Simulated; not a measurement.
Reactions of C$_{2}$H$_{7}$AlO$_{2}$, SMILES `C[CH2][Al]([OH])[OH]`.

Gas-phase electronic energies from the program, PBE0-D4/def2-TZVP geometries. CCSD(T)/CBS is the MP2 limit (def2-TZVPP, def2-QZVPP) plus CCSD(T) − MP2 in def2-TZVPP, frozen cores. This one scheme is used for every species, atoms too. Double bonds are as drawn, so ΔE can hold a change between cis and trans. Functionals use def2-TZVPP. B3LYP here is the variant with VWN-RPA as its local correlation; programs differ in this. No spin–orbit coupling; open shells (•) take unrestricted orbitals. Spin–orbit coupling would lower the free atoms: a little for Al, C, O. def2 core potentials past Kr. Bonds to Sn are less sure, by a few kJ/mol each and by 10 to 20 or more in all where they break to atoms, as the def2 sets lack core-valence functions. One conformer a species, not always the lowest.

```
                                                                               reaction  B3LYP-D4 (kJ/mol)  ωB97M-V (kJ/mol)  r2SCAN-D4 (kJ/mol)  B2PLYP (kJ/mol)  CCSD(T)/CBS(def2) (kJ/mol)
                         `C[CH2][Al]([OH])[OH]` + CH₃NH₂ → `C[NH][Al]([OH])[OH]` + `CC`                -97               -92                 -96              -98                         -95
                             `C[CH2][Al]([OH])[OH]` + HCl → `[OH][Al]([OH])[Cl]` + `CC`               -172              -171                -177             -176                        -172
`C[CH2][Al]([OH])[OH]` + `C/C=[CH]/[AlH2]` → `[CH3][Al]([OH])[OH]` + `CC/C=[CH]/[AlH2]`                -16               -17                 -17              -17                         -18
                                              `C[CH2][Al]([OH])[OH]` → `CC(O)[O][AlH2]`                246               246                 250              254                         257
                             `C[CH2][Al]([OH])[OH]` + H–F → `C[CH2][Al]([OH])[F]` + H₂O                -55               -55                 -55              -56                         -54
                    `C[CH2][Al]([OH])[OH]` + `CCCCN` → `CCCCNC` + `[CH3][Al]([OH])[OH]`                  6                 7                   5                7                           9
                              `C[CH2][Al]([OH])[OH]` + H₂ → `[CH3][Al]([OH])[OH]` + CH₄                -89               -88                 -88              -93                         -86
                                      `C[CH2][Al]([OH])[OH]` → Al• + 2 C• + 7 H• + 2 O•               4639              4664                4663             4609                        4672
      `C[CH2][Al]([OH])[OH]` + `N[CH2][SnH3]` → `N[CH2][Al]([OH])[OH]` + `C[CH2][SnH3]`                  5                 5                   5                5                           4
                           `C[CH2][Al]([OH])[OH]` + CH₃OH → `C[O][Al]([OH])[OH]` + `CC`               -145              -140                -144             -148                        -142
```

Largest T1 diagnostic: 0.018, for Al•.

Wall-clock times of runs on species here (2 to 19 atoms): PBE0-D4/def2-TZVPP single point (22 runs), 0.05 to 4 s each on 2 to 4 threads, plus one NVIDIA H100 GPU for one of the runs; B3LYP-D4/def2-TZVPP single point (22 runs), 0.1 to 6 s each on 2 to 4 threads, plus one NVIDIA H100 GPU for one of the runs; B97M-V/def2-TZVPP single point (17 runs), 0.15 to 12 s each on 2 to 4 threads; wB97M-V/def2-TZVPP single point (22 runs), 0.15 to 15 s each on 2 to 4 threads, plus one NVIDIA H100 GPU for one of the runs; MP2/def2-QZVPP single point (14 runs), 4.1 to 33 s each on 2 to 4 threads, plus one NVIDIA H100 GPU for one of the runs; PBE0-D4/def2-TZVP vibrational analysis (17 runs), 0.15 s to 3.6 min each on 2 to 4 threads. They ran on various AMD EPYC, Arm Neoverse and Intel Xeon processors (where recorded). Some hosts and some GPUs were shared, so the times are rough. The program was a development build.
